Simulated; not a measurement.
Reactions of `CC(C)[O][Ge][O]C(C)C`.

Calculated with an electronic-structure code (gas phase, PBE0-D4/def2-TZVP geometries, no zero-point term in ΔE). CCSD(T)/CBS is the MP2 limit (def2-TZVPP, def2-QZVPP) plus CCSD(T) − MP2 in def2-TZVPP, frozen cores. This one scheme is used for every species. DFT in def2-TZVPP. Elements past krypton have def2 core potentials. For Br, Cd, Ga, Ge outer-core shells are correlated without core-valence functions, which leaves a few kJ/mol of doubt a bond. Scalar relativity is left out up to krypton. One conformer a species, not always the lowest.

| reaction | CCSD(T)/CBS(def2) (kJ/mol) |
| --- | --- |
| `CC(C)[O][Ge][O]C(C)C` + `BNC(C)C` → `BN(C(C)C)C(C)C` + `CC(C)[O][Ge][OH]` | ? |
| `CC(C)[O][Ge][O]C(C)C` + `SBCl` → `CC(C)[O][Ge][Cl]` + `CC(C)OBS` | -73 |
| `CC(C)[O][Ge][O]C(C)C` + `[SH][GaH][SH]` → `C[CH](C)[Ga]([SH])[SH]` + `CC(C)[O][Ge][OH]` | -49 |
| `CC(C)[O][Ge][O]C(C)C` + `[OH][Ga]([Br])[O][SiH3]` → `CC(C)[O][Ga]([Br])[O][SiH3]` + `CC(C)[O][Ge][OH]` | 6 |
| `CC(C)[O][Ge][O]C(C)C` + `[NH2][Cd][OH]` → `CC(C)[O][Cd][NH2]` + `CC(C)[O][Ge][OH]` | 10 |

Question: Fill in the missing values. (Estimate.)

Answer: the program gave: `CC(C)[O][Ge][O]C(C)C` + `BNC(C)C` → `BN(C(C)C)C(C)C` + `CC(C)[O][Ge][OH]`: -1.5 kJ/mol.

Largest T1 diagnostic: 0.016, for `[NH2][Cd][OH]`.

Wall times of runs on species here: PBE0-D4/def2-TZVP vibrational analysis (7 runs), 26 s to 3.3 min each. They ran on 2 to 4 threads of AMD EPYC 7R13 or Arm Neoverse V2 (where recorded), plus one NVIDIA H100 GPU for 3 of the runs. Some shared hosts and GPUs; development build.
